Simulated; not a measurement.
Ag2+, configuration [Ar] 3d10 4s1 4p6 4d9 5s1 (not the ground configuration). All-electron calculation, scalar-relativistic Kohn-Sham, LDA (Slater exchange, VWN5 correlation), spin-polarised, spherical densities, finite nucleus; open shells are filled with parallel spins first (spin-orbit coupling, left out, can overturn this in heavy ions); Fermi nuclear charge, rms radius 4.5454 fm. Program: a radial shooting solver on a logarithmic mesh with Libxc functionals.

Normalised radial functions P(r) = r R(r), r in bohr:

r           4s up
0.001233   0.0570
0.001632   0.0727
0.002159   0.0922
0.00288    0.1165
0.00381    0.1444
0.005041   0.1762
0.00667    0.2100
0.008897   0.2433
0.01177    0.2677
0.01558    0.2741
0.02077    0.2475
0.02749    0.1741
0.03637    0.0434
0.04851   -0.1432
0.06418   -0.3337
0.08492   -0.4489
0.1124    -0.3832
0.1499    -0.0678
0.1983     0.3805
0.2623     0.6814
0.3499     0.5098
0.463     -0.1533
0.6126    -0.9077
0.817     -1.2352
1.081     -0.9851
1.43      -0.5142
1.893     -0.1742
2.524     -0.0339
3.34      -0.0036
4.419     -0.0002
5.894     0.0000
7.798     0.0000

4s up: eigenvalue -125.53 eV, 3 radial nodes at r = 0.0391, 0.157, 0.438 bohr, <r> = 0.901 bohr, 90 % of the charge inside 1.31 bohr.

The calculation behind this took 0.21 s of wall time on one thread (processor not recorded).
